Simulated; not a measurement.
Ligand exchange: GaH2Cl + C3H9BS → GaH2(SH) + C3H8BCl

Species: GaH2Cl `[Cl][GaH2]`, singlet; C3H9BS `CC(C)BS`, singlet; GaH2(SH), singlet; C3H8BCl `CC(C)BCl`, singlet. The partners trade Cl for SH: Ga–Cl and B–SH bonds give way to Ga–SH and B–Cl.

Shapes, held fixed at every level: PBE0-D4/def2-TZVP. Flexible molecules stand in one conformer, not always the lowest. Programs: an electronic-structure code. The zero-point and thermal change to 298 K, harmonic and unscaled (PBE0-D4/def2-TZVP), is -1.7 kJ/mol.

```
               level                    kind  ΔH(298 K) (kJ/mol)  less CCSD(T)/def2-TZVPP
    SPW92/def2-TZVPP                     LDA               +16.1                     -3.9
   PBE-D4/def2-TZVPP                     GGA               +19.5                     -0.5
r2SCAN-D4/def2-TZVPP                meta-GGA               +20.2                     +0.2
  wB97M-V/def2-TZVPP  range-separated hybrid               +19.3                     -0.7
   B2PLYP/def2-TZVPP           double hybrid               +20.9                     +0.9
    CCSD(T)/def2-SVP   coupled cluster or CI               +21.3                     +1.3
       CCSD/def2-SVP   coupled cluster or CI               +21.2                     +1.2
  CCSD(T)/def2-TZVPP   coupled cluster or CI               +20.0                      0.0
```

The highest level, CCSD(T)/def2-TZVPP, gives ΔH(298 K) = +20.0 kJ/mol; the levels span +16.1 to +21.3. The column of differences is taken from that level and isn't an error. No measured value is set beside it here. Relativity is left out for Ga unless named. Correlated rows may include outer-core shells of Ga, which these sets cover unevenly.

Cost: 32 timed runs behind this (inputs of 4 to 14 atoms) took 0.3 s to 4.4 min of wall time each (median 4.5 s), on 2 to 4 threads of Arm Neoverse V1 or Arm Neoverse V2 (where recorded). For example: PBE-D4/def2-TZVPP single point (4 runs), 0.5 to 3.5 s each; PBE0-D4/def2-TZVP vibrational analysis (4 runs), 6 s to 3.7 min each. The times give a sense of scale, and aren't a controlled comparison. Some hosts were shared with other jobs. The program was a development build.
